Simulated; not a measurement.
H4OSi2, SMILES `O[Si][SiH3]` (lower singlet) (charge 0, multiplicity 1). This singlet lies 1.20 eV below the relaxed triplet at the level frozen-core CCSD(T)/cc-pVTZ.

Z-matrix (Å, degrees):
```
Si
H 1 1.4897
H 1 1.4942 2 108.49
H 1 1.4943 2 108.47 3 -115.05
Si 1 2.4229 2 115.44 4 -122.41
O 5 1.6617 1 96.15 2 0.60
H 6 0.9618 5 114.09 1 179.95
```
Charge 0, spin multiplicity 1.

The restricted HF start is unstable towards unrestricted orbitals.

Problem. Give the natural occupations of the active orbitals, the CASSCF energy and the corrected energy for frozen-core SC-NEVPT2@CASSCF(2e,2o)/cc-pVTZ // PBE0-D3(BJ)/def2-TZVP run with an electronic-structure code.

Solution. 
- natural occupations = 1.92, 0.08
- CASSCF energy = -655.1194 Ha
- corrected energy = -655.5675 Ha
